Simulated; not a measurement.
Mg, configuration [Ne] 3s1 3d1 (not the ground configuration). Method: scalar-relativistic Kohn-Sham, PBE, spin-polarised, spherical densities, point nucleus; open shells are filled with parallel spins first; computed with a radial shooting solver on a logarithmic mesh with Libxc functionals.

Normalised radial functions P(r) = r R(r), r in bohr:

```
   r/bohr * 2s up (the largest magnitude, 1.23, reaches the edge; | marks zero)
 0.006409                             |  *
 0.007343                             |  *
  0.00848                             |  *
 0.009715                             |   *
  0.01122                             |   *
  0.01296                             |    *
  0.01485                             |     *
  0.01715                             |     *
  0.01964                             |      *
  0.02269                             |       *
  0.02599                             |       *
  0.03002                             |        *
  0.03466                             |         *
  0.03971                             |          *
  0.04587                             |          *
  0.05255                             |           *
  0.06069                             |           *
  0.06953                             |           *
   0.0803                             |           *
  0.09273                             |          *
   0.1062                             |         *
   0.1227                             |       *
   0.1406                             |     *
   0.1623                             |  *
    0.186                            *|
   0.2148                        *    |
   0.2481                   *         |
   0.2842               *             |
   0.3282          *                  |
    0.376       *                     |
   0.4343    *                        |
   0.4976  *                          |
   0.5746  *                          |
   0.6636   *                         |
   0.7603      *                      |
   0.8781         *                   |
    1.006             *               |
    1.162                 *           |
    1.331                    *        |
    1.537                       *     |
    1.775                         *   |
    2.034                           * |
    2.349                            *|
    2.691                             *
    3.108                             *
    3.561                             *
    4.112                             *
    4.749                             *
    5.441                             *
    6.284                             *
    7.199                             *
    8.314                             *
    9.525                             *
       11                             *
     12.7                             *
    14.56                             *
    16.81                             *
    19.26                             *
    22.24                             *
    25.48                             *
    29.43                             *
```

2s up: eigenvalue -85.166 eV, 1 radial node at r = 0.179 bohr, <r> = 0.697 bohr, 90 % of the charge inside 1.11 bohr.

The run behind this took 0.18 s on one thread (processor not recorded).
